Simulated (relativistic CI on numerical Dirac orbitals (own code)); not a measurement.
## Bk XVIII: sensitivity of the levels to the model

Base calculation: Dirac-Coulomb-Breit CI, KLI orbitals optimised for each configuration, a model potential for QED, unscaled Slater integrals.

Configurations in the expansion (outside the closed core [Kr] 4d10 4f14 5s2): 5p6 5d10 6s2, 5p6 5d10 6s 6p, 5p6 5d10 6s 5f, 5p6 5d10 6s 6d, 5p6 5d9 6s2 5f, 5p6 5d10 6s 6f, 5p6 5d10 5f 6d, 5p6 5d10 6p 6d, 5p6 5d10 6s 6g, 5p6 5d10 5f 5g, 5p6 5d10 6s 7s, 5p6 5d10 5g 6p, 5p6 5d10 6s 5g, 5p6 5d9 6s2 5g, 5p6 5d9 6s2 6p, 5p6 5d10 6s 7p, 5p5 5d10 6s2 5f, 5p6 5d10 5f 6g, 5p6 5d10 6s 7d, 5p6 5d10 5f2, 5p6 5d9 5f3, 5p6 5d10 6p2, 5p6 5d9 5f 6p2, 5p6 5d10 5f 6p, 5p6 5d9 5f2 6p, 5p6 5d10 6d2, 5p6 5d9 5f 6d2, 5p6 5d10 5g2, 5p6 5d9 5f 5g2, 5p6 5d10 5f 6f, 5p6 5d9 5f2 6f. Double excitations out of closed p, d and f shells are left out; levels of such configurations are missing from the list, as are those of other unlisted configurations, and high levels can miss mixing partners. Some configurations lack a partner that the ground configuration has and come out too high, among them 5p6 5d9 6s2 5g, 5p6 5d9 6s2 6p, 5p5 5d10 6s2 5f.

Variants: (1) non-relativistic limit. Shifts of the energy above 5p6 5d10 6s2 1S_0, in cm⁻¹, for the lowest level and the first level of each name with at least 55 % of one term (blank where a level changes its place among those of its configuration and J or its character, or is not in the variant):

```
               Level    Base     Δ(1)
   5p6 5d10 6s2 1S_0       0        0
5p6 5d10 6s 5f 3F°_2  188157  -344177
5p6 5d10 6s 5f 3F°_3  191807  -347827
5p6 5d10 6s 6p 3P°_0  198019   -39409
5p6 5d10 6s 5f 3F°_4  206373  -362393
5p6 5d10 6s 6p 3P°_1  213133   -54523
5p6 5d10 6s 5f 1F°_3  216009  -364035
5p6 5d10 6s 6p 3P°_2  406466  -247855
   5p6 5d10 5f2 3H_4  407114  -685493
   5p6 5d10 5f2 3F_2  415128  -686885
   5p6 5d10 5f2 3H_5  423822  -702202
   5p6 5d10 5f2 3F_3  428775  -700532
 5p6 5d10 5f 6p 3G_3  435639         
5p6 5d10 6s 6p 1P°_1  437123  -234116
   5p6 5d10 5f2 3H_6  437194  -715573
   5p6 5d10 5f2 3P_0  442751  -689470
   5p6 5d10 5f2 3F_4  448294         
   5p6 5d10 5f2 3P_1  454598  -701318
   5p6 5d10 5f2 1I_6  458796  -705848
   5p6 5d10 5f2 1S_0  511986  -717132
 5p6 5d10 5f 6p 3D_1  652665  -591525
 5p6 5d10 5f 6p 3G_5  659416  -608755
```

At this charge transitions that keep the count of f electrons are usually good to a few per cent. Terms inside the open d or f shell come out 10 to 20 % too wide with unscaled integrals. Levels that differ in their count of f electrons can be misplaced by several ten thousand cm⁻¹, since the correlation energy of f electrons is missing or only estimated; rates across such gaps can be off by orders of magnitude.

Ionisation energy from one configuration of each of the two ions, the ground ones as tabulated or assumed: base 339.311 eV. The NIST ASD value (theoretical) is 339 ± 3 eV.

LS names give the leading component of a level, which can be under half, so a name can repeat, a term be missing and a line seem to break the LS rules.

Of two timed runs behind this, the shorter needed 6.8 s of wall time and the longer 10 s, on one thread of Arm Neoverse V2. The hosts were shared with other jobs, which can slow a run.
